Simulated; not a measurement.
Reactions of C₂H₆O₂Si₂, SMILES `O=CC1([SiH3])O[SiH2]1`.

Calculated with an electronic-structure code (gas phase, PBE0-D4/def2-TZVP geometries, no zero-point term in ΔE). CCSD(T)/CBS adds triple-zeta CCSD(T) − MP2 to the extrapolated MP2 energy (def2 sets, frozen cores). This one scheme is used for every species, atoms too. Functionals use def2-TZVPP. No spin–orbit coupling; open shells (•) take unrestricted orbitals. Spin–orbit coupling would lower the free atoms: a little for C, O, Si. Elements past krypton have def2 core potentials. For Te outer-core shells are correlated without core-valence functions, so the limit isn't a true one: a few kJ/mol of doubt a bond, and 10 to 20 or more in all where bonds break to atoms. Each species was taken in one conformer, which may not be the lowest. Close contacts that the SMILES don't draw, and that count in the energies: B···O 1.95 Å in `O=CB[SiH2]F`.

```json
{"reaction": "`O=CC1([SiH3])O[SiH2]1` → 2 C• + 6 H• + 2 O• + 2 Si•", "PBE-D4 (kJ/mol)": "4542", "HF/CBS(def2) (kJ/mol)": "3116", "CCSD(T)/CBS(def2) (kJ/mol)": "4440"}
{"reaction": "`O=CC1([SiH3])O[SiH2]1` + H₂Te → `O=C[TeH]` + `[SiH3]C1O[SiH2]1`", "PBE-D4 (kJ/mol)": "6", "HF/CBS(def2) (kJ/mol)": "31", "CCSD(T)/CBS(def2) (kJ/mol)": "16"}
{"reaction": "`O=CC1([SiH3])O[SiH2]1` + H₂ → `[SiH3]C1O[SiH2]1` + `C=O`", "PBE-D4 (kJ/mol)": "9", "HF/CBS(def2) (kJ/mol)": "-29", "CCSD(T)/CBS(def2) (kJ/mol)": "-3"}
{"reaction": "`O=CC1([SiH3])O[SiH2]1` + H–F → `FC1([SiH3])O[SiH2]1` + `C=O`", "PBE-D4 (kJ/mol)": "87", "HF/CBS(def2) (kJ/mol)": "76", "CCSD(T)/CBS(def2) (kJ/mol)": "98"}
{"reaction": "`O=CC1([SiH3])O[SiH2]1` + `B[SiH2]F` → `O=CB[SiH2]F` + `[SiH3]C1O[SiH2]1`", "PBE-D4 (kJ/mol)": "-3", "HF/CBS(def2) (kJ/mol)": "39", "CCSD(T)/CBS(def2) (kJ/mol)": "10"}
{"reaction": "`O=CC1([SiH3])O[SiH2]1` → `O[Si]1([SiH3])C=CO1`", "PBE-D4 (kJ/mol)": "-200", "HF/CBS(def2) (kJ/mol)": "-217", "CCSD(T)/CBS(def2) (kJ/mol)": "-218"}
```

Largest T1 diagnostic: 0.019, for `O=CB[SiH2]F`.

Wall times of runs on species here (2 to 12 atoms): PBE0-D4/def2-TZVPP single point (11 runs), 0.05 to 5.5 s each on 2 to 4 threads; PBE-D4/def2-TZVPP single point (11 runs), 0.1 to 4.9 s each on 2 to 4 threads; PBE0-D4/def2-TZVP relaxation (11 runs), 0.15 to 76 s each on 2 to 4 threads; PBE0-D4/def2-TZVP vibrational analysis (8 runs), 0.15 s to 3.3 min each on 2 threads; CCSD(T)/def2-TZVPP single point (11 runs), 0.1 s to 7.3 min each on 2 to 4 threads. They ran on various AMD EPYC, Arm Neoverse and Intel Xeon processors (where recorded). Some hosts were shared with other jobs. The program was a development build.
